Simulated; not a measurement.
Exchange energies: the exact (Fock) value of the Kohn-Sham orbitals and density-functional approximations, as 100 (|E| - |E exact|)/|E exact|, negative where the magnitude is too small. Species: Os3+ [Xe] 4f14 5d5; Mo [Kr] 4d5 5s1; Te+ [Kr] 4d10 5s2 5p3. Method: non-relativistic Kohn-Sham, exchange-only PBE, spin-polarised, spherical densities, point nucleus; computed with a radial shooting solver on a logarithmic mesh with Libxc functionals. Every spin shell is full or empty, so the densities are truly spherical. Functionals are evaluated on that one density, not self-consistently.

| functional | Os3+ | Mo | Te+ |
|---|---|---|---|
| exact (hartree) | -316.140 | -119.742 | -168.543 |
| LDA | -3.84 | -5.17 | -4.79 |
| B88 | +0.13 | +0.08 | +0.01 |
| PBEsol | -1.77 | -2.37 | -2.25 |
| revPBE | -0.19 | -0.22 | -0.30 |
| RPBE | -0.15 | -0.16 | -0.25 |
| WC | -0.57 | -0.88 | -0.86 |
| SOGGA | -1.78 | -2.38 | -2.26 |
| G96 | +0.53 | +0.38 | +0.34 |
| APBE | +0.32 | +0.40 | +0.29 |
| TPSS | -0.35 | -0.16 | -0.31 |
| r2SCAN | -0.12 | -0.03 | -0.12 |
| MS2 | -0.60 | -0.47 | -0.60 |
| Tao-Mo | -0.77 | -0.71 | -0.82 |
| TASK | -1.81 | -2.31 | -2.22 |

Cost: 3 timed runs behind this took 0.3 to 0.41 s of wall time each, on one thread of Arm Neoverse N1. The hosts were shared with other jobs.
